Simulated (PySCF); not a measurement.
Molecule: SMILES N[SiH2]C1CCC1, C4H11NSi.

Mapped SMILES: `[NH2:1][SiH2:2][CH:3]1[CH2:4][CH2:5][CH2:6]1`. Hydrogens are named by the atom that carries them. Ha(C4), Ha(C5), Ha(C6) are cis to Si2 on the ring; Hb(C4), Hb(C5), Hb(C6) are trans to Si2 on the ring.

Geometry PBE0-D3(BJ)/def2-SVP throughout; GIAO in PySCF 2.14, gas phase, one conformer, non-relativistic; equivalent atoms averaged; basis pcSseg-1.

Q: How do the absolute shieldings σ depend on the functional? (a selection of nuclei; ppm; last column core-seconds on shared hosts with different chips, so compare them loosely; the GGAs took longer than the global hybrids here, which isn't the general rule, and the cause wasn't traced)

A: 
```
functional                    kind     N1    Si2  C4/C6     C5  H(Si2)  Hb(C4)/Hb(C6)  Ha(C5)  Hb(C5)  H(N1)  core-s
        HF            Hartree–Fock  265.1  420.2  170.7  170.7   27.51          29.56   29.72   29.95  31.52      14
       LDA                     LDA  257.4  345.9  157.0  158.5   25.73          28.43   28.60   28.97  30.93      33
       PBE                     GGA  254.2  363.4  155.0  156.2   26.33          28.85   29.01   29.34  31.37      28
      BLYP                     GGA  250.4  354.6  149.2  150.4   26.63          29.04   29.20   29.48  31.53      43
      BP86                     GGA  253.4  363.0  154.5  155.8   26.41          28.93   29.08   29.40  31.42      41
      OPBE                     GGA  256.7  387.0  160.5  161.8   26.45          28.90   29.06   29.42  31.40      43
       KT2                     GGA  255.8  389.4  156.6  157.6   26.33          28.71   28.89   29.23  31.32      29
       KT3                     GGA  254.1  394.5  155.5  156.5   26.69          28.92   29.09   29.41  31.48      28
     B97-D                     GGA  252.9  376.8  153.4  154.4   26.75          29.08   29.24   29.53  31.56      28
     B3LYP           global hybrid  254.6  367.5  154.7  155.7   26.80          29.11   29.27   29.55  31.48      18
      PBE0           global hybrid  258.8  379.1  161.0  161.9   26.60          28.99   29.14   29.46  31.35      20
  mPW1PW91           global hybrid  257.8  378.1  160.0  160.9   26.69          29.06   29.21   29.52  31.40      18
      WP04           global hybrid  244.5  370.5  146.0  146.8   27.62          29.48   29.59   29.85  31.59      18
     B97-2           global hybrid  257.2  384.8  159.6  160.6   26.80          29.10   29.26   29.56  31.49      17
 BHandHLYP           global hybrid  259.3  386.3  161.2  161.8   27.05          29.22   29.38   29.65  31.45      16
 CAM-B3LYP  range-separated hybrid  258.9  371.4  159.6  160.4   26.79          29.10   29.25   29.53  31.42      23
   wB97X-D  range-separated hybrid  258.8  379.4  161.9  162.6   26.80          29.18   29.32   29.60  31.45      22
   LC-wPBE  range-separated hybrid  263.9  383.3  168.1  168.8   26.84          29.20   29.33   29.62  31.44      34
```

Q: Which nucleus among those listed moves most, in ppm?

A: Si2 (silicon bonded to C, N, 2 H): from 345.9 ppm with LDA to 420.2 ppm with HF. The smallest spread is 0.66 ppm, at H(N1). Proton shifts span only some 12 ppm, so a few tenths of a ppm matter as much there as several ppm in carbon.

Hardware used for the timed runs behind this: one thread of Arm Neoverse V1 (where recorded). Some machines were shared with other jobs.
